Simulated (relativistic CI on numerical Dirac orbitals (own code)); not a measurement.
**Cn⁷⁰⁺: q coefficients and field-shift factors**

Method of calculation: Dirac-Coulomb-Breit CI, separate exchange-only KLI orbitals for each configuration, derivatives by finite differences, unscaled Slater integrals, QED left out (own radial code, finite nucleus).

Configuration list (outside the closed core [Ar] 3d10): 4s²4p⁶4d⁶, 4s²4p⁶4d⁵4f, 4s²4p⁴4d⁸, 4s4p⁶4d⁷, 4s²4p⁶4d⁵5s, 4p⁶4d⁸, 4s²4p⁶4d⁴5s², 4s4p⁶4d⁶5s. Levels of other configurations are missing.

With x = (α/α₀)² − 1 an excitation energy changes as ω = ω₀ + qx; K = 2q/ω₀ is the relative enhancement. Terms are leading LS components, so labels can repeat. The field-shift factor is F = δν/δ⟨r²⟩ for the transition from the lowest level.

Lowest level 4s²4p⁶4d⁶ ³F4.

```
        Level  ω₀ (cm⁻¹)   q (cm⁻¹)  F (GHz/fm²)
4s²4p⁶4d⁶ ³P2      44910       6272         -6.6
4s²4p⁶4d⁶ ³P0     160844      17800          9.6
4s²4p⁶4d⁶ ⁵D3    1207488  1.319e+06          375
4s²4p⁶4d⁶ ⁵D4    1210095  1.312e+06          378
4s²4p⁶4d⁶ ⁵D1    1234375  1.321e+06          377
4s²4p⁶4d⁶ ³G5    1260328  1.308e+06          380
4s²4p⁶4d⁶ ³H6    1263821  1.303e+06          385
4s²4p⁶4d⁶ ³F2    1297274  1.317e+06          370
4s²4p⁶4d⁶ ³D3    1309196  1.315e+06          379
4s²4p⁶4d⁶ ³P0    1352640  1.316e+06          379
4s²4p⁶4d⁶ ³P1    1390968  1.325e+06          381
4s²4p⁶4d⁶ ¹G4    1393641  1.317e+06          387
4s²4p⁶4d⁶ ³F3    1398758  1.317e+06          384
```

At this charge energies of transitions that change n are usually good to better than 1 %, and those within a shell (Δn = 0) to a few per cent.

(1) Which transition from the lowest level has the largest |K|?

Answers

(1) 4s²4p⁶4d⁶ ⁵D3 at 1207488 cm⁻¹, K = 2.18.
